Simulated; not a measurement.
Ideal-gas functions of `[F][GeH2][I]` at 800 K and 1 bar, from a frequency run at PBE0-D4/def2-TZVP.

Molar mass 220.53 g/mol, point group Cs (symmetry number 1), electronic degeneracy 1, moments of inertia 42.268, 383.662, 419.137 u Å². Harmonic wavenumbers (cm⁻¹, unscaled): 155, 266, 502, 642, 702, 779, 847, 2183, 2200.

Use S(trans) = R[1.5 ln M + 2.5 ln T − 1.1517]; rotational temperatures θ = 24.2544 K / I; S(rot) = R[ln(√π/σ · √(T³/θAθBθC)) + 1.5]; for each mode x = 1.438777 ν̃/T, S = R[x/(eˣ − 1) − ln(1 − e⁻ˣ)] and H = RT x/(eˣ − 1); 1 cm⁻¹ = 0.0119627 kJ/mol; R = 8.31446 J/(mol·K).

**Question.** By hand: the entropy, in J/(mol·K).

**Answer.** Translation 196.7. Rotation: θ = 0.5738, 0.0632, 0.0579 K, giving 126.2. Vibration, mode by mode: 18.96, 14.52, 9.44, 7.57, 6.91, 6.16, 5.58, 0.82, 0.80, in all 70.8. Electronic 0.0. Sum 393.7 J/(mol·K).

**Question.** By hand: H − E and G − E in kJ/mol, counted from the electronic energy.

**Answer.** Zero-point energy ½ × 8276 × 0.0119627 = 49.5; thermal vibration 28.8; translation, rotation and pV give 4 RT = 26.6. H − E = 104.9 kJ/mol, and G − E = 104.9 − 800 × 393.7/1000 = -210.1 kJ/mol.

Vibration gives 18 % of the entropy.

Wall-clock times of runs on this molecule (5 atoms): PBE0-D4/def2-TZVP relaxation, 37 s; PBE0-D4/def2-TZVP vibrational analysis, 1.7 min. They ran on 2 threads (processor not recorded). The program was a development build.
